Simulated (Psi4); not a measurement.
C$_{2}$H$_{10}$Al$_{2}$, singlet, at a GFN2-xTB geometry (such geometries of metal compounds can be far from the true shape); CAM-B3LYP/def2-SV(P) (Psi4).

Here is a job for Psi4.
```
memory 2 GB

molecule {
0 1
  Al    1.28736537   -0.01642584    0.22825477
  Al   -1.29083694    0.01525372    0.20781473
  C     0.02296813    1.65687461   -0.32912975
  H     0.89539828    2.29703449   -0.10511443
  H    -0.83691170    2.31832018   -0.11884823
  H     0.03035899    1.54625732   -1.43281829
  H     1.69750573   -0.02562045    1.72313156
  H     2.40877121   -0.02718069   -0.84858799
  C    -0.01765425   -1.65508046   -0.33835543
  H    -0.89351296   -2.29639794   -0.13170284
  H     0.83879701   -2.31768363   -0.11796905
  H    -0.00747711   -1.53853160   -1.44141118
  H    -1.72472561    0.01643009    1.69600003
  H    -2.39495672    0.03184494   -0.88667205
}

set basis def2-sv(p)
set scf_type out_of_core

energy('cam-b3lyp')
print_variables()
```

The log (banner, timings and long lists left out):

```
   => Loading Basis Set <=

    Name: DEF2-SV(P)
    Role: ORBITAL
    Keyword: BASIS

         ---------------------------------------------------------
                                   SCF
               by Justin Turney, Rob Parrish, Andy Simmonett
                          and Daniel G. A. Smith
                              RKS Reference
         ---------------------------------------------------------

  ==> Geometry <==

    Molecular point group: c1
    Full point group: C1

    Geometry (in Angstrom), charge = 0, multiplicity = 1:

       Center              X                  Y                   Z               Mass
    ------------   -----------------  -----------------  -----------------  -----------------
         AL           1.287553360811    -0.016362368764     0.204640966652    26.981538530000
         AL          -1.290648949189     0.015317191236     0.184200926652    26.981538530000
         C            0.023156120811     1.656938081236    -0.352743553348    12.000000000000
         H            0.895586270811     2.297097961236    -0.128728233348     1.007825032230
         H           -0.836723709189     2.318383651236    -0.142462033348     1.007825032230
         H            0.030546980811     1.546320791236    -1.456432093348     1.007825032230
         H            1.697693720811    -0.025556978764     1.699517756652     1.007825032230
         H            2.408959200811    -0.027117218764    -0.872201793348     1.007825032230
         C           -0.017466259189    -1.655016988764    -0.361969233348    12.000000000000
         H           -0.893324969189    -2.296334468764    -0.155316643348     1.007825032230
         H            0.838985000811    -2.317620158764    -0.141582853348     1.007825032230
         H           -0.007289119189    -1.538468128764    -1.465024983348     1.007825032230
         H           -1.724537619189     0.016493561236     1.672386226652     1.007825032230
         H           -2.394768729189     0.031908411236    -0.910285853348     1.007825032230

  Running in c1 symmetry.

  Rotational constants: A =      0.15479  B =      0.13266  C =      0.08331 [cm^-1]
  Rotational constants: A =   4640.56085  B =   3977.13639  C =   2497.68525 [MHz]
  Nuclear repulsion =  210.896521508246337

  Charge       = 0
  Multiplicity = 1
  Electrons    = 48
  Nalpha       = 24
  Nbeta        = 24

  ==> Algorithm <==

  SCF Algorithm Type is OUT_OF_CORE.
  DIIS enabled.
  MOM disabled.
  Fractional occupation disabled.
  Guess Type is SAD.
  Energy threshold   = 1.00e-06
  Density threshold  = 1.00e-06
  Integral threshold = 1.00e-12

  ==> Primary Basis <==

  Basis Set: DEF2-SV(P)
    Blend: DEF2-SV(P)
    Number of shells: 48
    Number of basis functions: 84
    Number of Cartesian functions: 88
    Spherical Harmonics?: true
    Max angular momentum: 2

  ==> DFT Potential <==

   => LibXC <=

    Version 7.1.2
    S. Lehtola, C. Steigemann, M. J. T. Oliveira, and M. A. L. Marques,  SoftwareX 7, 1–5 (2018) (10.1016/j.softx.2017.11.002)

   => Composite Functional: CAM-B3LYP <=

    CAM-B3LYP Hyb-GGA Exchange-Correlation Functional

    T. Yanai, D. P. Tew, and N. C. Handy,  Chem. Phys. Lett. 393, 51 (2004) (10.1016/j.cplett.2004.06.011)

    Deriv               =              1
    GGA                 =           TRUE
    Meta                =          FALSE

    Exchange Hybrid     =           TRUE
    MP2 Hybrid          =          FALSE

   => Exchange Functionals <=

    0.3500         Becke 88 [omega = 0.3300]
    0.4600   Short-range recipe for B88 functional - erf [omega = 0.3300]

   => Exact (HF) Exchange <=

    0.4600            HF,LR [omega = 0.3300]
    0.1900               HF

   => Correlation Functionals <=

    0.1900   Vosko, Wilk & Nusair (VWN5)
    0.8100   Lee, Yang & Parr

   => LibXC Density Thresholds  <==

    XC_HYB_GGA_XC_CAM_B3LYP:  1.00E-14

   => Molecular Quadrature <=

    Radial Scheme          =       TREUTLER
    Pruning Scheme         =           NONE
    Nuclear Scheme         =       TREUTLER

    Blocking Scheme        =         OCTREE
    BS radius alpha        =              1
    Pruning alpha          =              1
    Radial Points          =             75
    Spherical Points       =            302
    Total Points           =         299015
    Total Blocks           =           2271
    Max Points             =            256
    Max Functions          =             82
    Weights Tolerance      =       1.00E-15

  ==> Integral Setup <==

      Computed 6165754 non-zero ERF integrals.
        Stored in file 36.

  ==> DiskJK: Disk-Based J/K Matrices <==

    J tasked:                  Yes
    K tasked:                  Yes
    wK tasked:                 Yes
    Omega:               3.300E-01
    Schwarz Cutoff:          1E-12

  Minimum eigenvalue in the overlap matrix is 4.3668013877E-03.
  Reciprocal condition number of the overlap matrix is 6.6827098403E-04.
    Using symmetric orthogonalization.

  ==> Pre-Iterations <==

  SCF Guess: Superposition of Atomic Densities via on-the-fly atomic UHF (no occupation information).

   -------------------------
    Irrep   Nso     Nmo
   -------------------------
     A         84      84
   -------------------------
    Total      84      84
   -------------------------

  ==> Iterations <==

                        Total Energy        Delta E     RMS |[F,P]|

   @RKS iter SAD:  -566.14768435893757   -5.66148e+02   0.00000e+00
   @RKS iter   1:  -566.51801776849720   -3.70333e-01   8.30259e-03 ADIIS/DIIS
   @RKS iter   2:  -566.57124838614811   -5.32306e-02   7.25717e-03 ADIIS/DIIS
   @RKS iter   3:  -566.77825141519531   -2.07003e-01   3.07525e-04 ADIIS/DIIS
   @RKS iter   4:  -566.77881022784993   -5.58813e-04   5.66279e-05 DIIS
   @RKS iter   5:  -566.77883044108864   -2.02132e-05   1.44267e-05 DIIS
   @RKS iter   6:  -566.77883173987652   -1.29879e-06   2.52186e-06 DIIS
   @RKS iter   7:  -566.77883179075320   -5.08767e-08   4.42440e-07 DIIS
  Energy and wave function converged.

  ==> Post-Iterations <==

   Electrons on quadrature grid:
      Ntotal   =   47.9999830984 ; deviation = -1.690e-05

    Orbital Energies [Eh]
    ---------------------

    Doubly Occupied:

[...]
    Virtual:

[...]
    Final Occupation by Irrep:
              A
    DOCC [    24 ]
    NA   [    24 ]
    NB   [    24 ]

  @RKS Final Energy:  -566.77883179075320

   => Energetics <=

    Nuclear Repulsion Energy =            210.8965215082463374
    One-Electron Energy =               -1201.3810384611965674
    Two-Electron Energy =                 462.2105838244422671
    DFT Exchange-Correlation Energy =     -38.5048986622452389
    Empirical Dispersion Energy =           0.0000000000000000
    VV10 Nonlocal Energy =                  0.0000000000000000
    Total Energy =                       -566.7788317907532019

Computation Completed

Properties will be evaluated at   0.000000,   0.000000,   0.000000 [a0]

Properties computed using the SCF density matrix

 Multipole Moments:

 ------------------------------------------------------------------------------------
     Multipole            Electronic (a.u.)      Nuclear  (a.u.)        Total (a.u.)
 ------------------------------------------------------------------------------------

 L = 1.  Multiply by 2.5417464519 to convert [e a0] to [Debye]
 Dipole X            :         -0.0130340            0.0170520            0.0040181
 Dipole Y            :         -0.0044007            0.0057574            0.0013566
 Dipole Z            :          1.6372205           -2.1419339           -0.5047134
 Magnitude           :                                                    0.5047312

 ------------------------------------------------------------------------------------

  Variable Map:
  ----------------------------------------------------------------------------
[...]
  Array Variable Map:
  ----------------------------------------------------------------------------
[...]
[...]
```
